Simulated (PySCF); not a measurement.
silylarsine (H$_{5}$AsSi), singlet, geometry from GFN2-xTB.

The PySCF input:
```python
from pyscf import gto, scf, dft

mol = gto.Mole()
mol.atom = '''
    Si   -1.492962    0.170531    0.316143
    As    0.753713   -0.075921   -0.219040
    H    -2.293675   -0.779902   -0.466881
    H    -1.939011    1.525361   -0.034321
    H    -1.819090   -0.044947    1.730894
    H     0.886343   -1.320446    0.609663
    H     1.194382    0.737893    0.962948
'''
mol.basis = 'sto-3g'
mol.charge = 0
mol.spin = 0
mol.verbose = 4
mol.build()

mf = dft.RKS(mol)
mf.xc = 'pbe'
mf.kernel()
mf.analyze()
```

Estimate the dipole moment that PBE/STO-3G (PySCF) returns for this input.

1.06 D

What total energy does PBE/STO-3G give?

-2499.1555 Eh

Give the number of basis functions at the level PBE/STO-3G.

32

Predict the nuclear repulsion energy from PBE/STO-3G.

167.2740 Eh

What is the computed HOMO-LUMO gap (PBE/STO-3G)?

7.93 eV
